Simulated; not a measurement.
The gradient vanishes at this geometry of [CH2Cl]− (point group C2v).

```xyz
4

C     -0.2142     0.0000     0.0000
H     -0.6840     0.0000     0.9758
H     -0.6840     0.0000    -0.9758
Cl     1.5821     0.0000     0.0000
```
Charge -1, spin multiplicity 1.

Task: Minimum or saddle, according to PBE-D3(BJ)/def2-TZVPD, restricted?

Result: First-order saddle, 916i cm⁻¹. Modes (cm⁻¹): 916i, 660, 916, 1280, 3110, 3267. The lowest imaginary mode moves mainly H2, H3. Stepping along it and relaxing lowers the energy by 14.2 kcal/mol: the bonds are kept, in a shape that is pyramidal, angles summing to 300° (that point against this one: C–Cl 1.94 against 1.80 Å; sorted bond angles differing by up to 26°), and the point group is then Cs (minimum). The finite-difference Hessian keeps the D3 coordination weights fixed.
